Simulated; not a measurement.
Results of a calculation; reference values are marked as such.
Question: The mean radii <r> (bohr) of the occupied orbitals of an atom or ion are listed with their occupations. Code: a radial shooting solver on a logarithmic mesh with Libxc functionals. Model: Dirac Kohn-Sham, AM05, spin-unpolarised, spherical densities, finite nucleus; Fermi nuclear charge, rms radius of each element as measured or else 0.836 A^(1/3) + 0.57 fm.

| orbital | occ. | <r> |
|---|---|---|
| 1s1/2 | 2 | 0.01163 |
| 2s1/2 | 2 | 0.04787 |
| 2p1/2 | 2 | 0.03806 |
| 2p3/2 | 4 | 0.04975 |
| 3s1/2 | 2 | 0.1254 |
| 3p1/2 | 2 | 0.1169 |
| 3p3/2 | 4 | 0.1378 |
| 3d3/2 | 4 | 0.1180 |
| 3d5/2 | 6 | 0.1240 |
| 4s1/2 | 2 | 0.2702 |
| 4p1/2 | 2 | 0.2666 |
| 4p3/2 | 4 | 0.3062 |
| 4d3/2 | 4 | 0.2992 |
| 4d5/2 | 6 | 0.3104 |
| 4f5/2 | 6 | 0.2921 |
| 4f7/2 | 8 | 0.2974 |
| 5s1/2 | 2 | 0.5458 |
| 5p1/2 | 2 | 0.5604 |
| 5p3/2 | 4 | 0.6427 |
| 5d3/2 | 4 | 0.6975 |
| 5d5/2 | 6 | 0.7249 |
| 6s1/2 | 1 | 1.170 |
| 6p1/2 | 2 | 1.274 |
| 6p3/2 | 4 | 1.492 |
| 5f5/2 | 6 | 0.9472 |
| 5f7/2 | 6 | 0.9710 |
| 6f5/2 | 1 | 3.560 |

Name the element and its charge. Open shells, if any, fill j = l - 1/2 first.

Answer: Z = 102, nobelium, charge +4: No4+ in [Xe] 4f14 5d10 5f12 6s1 6p6 6f1. The 1s radius gives Z: for a bare nucleus <r> = (2 gamma + 1)/(2Z) with gamma = sqrt(1 - (Z/c)^2), 0.01145 bohr for Z = 102, and screening makes it slightly larger (0.01163 here). The occupations add up to 98, and the charge is Z minus that.

Run time: the calculation behind this took 0.2 s on one thread of Arm Neoverse V2. The host was shared with other jobs.
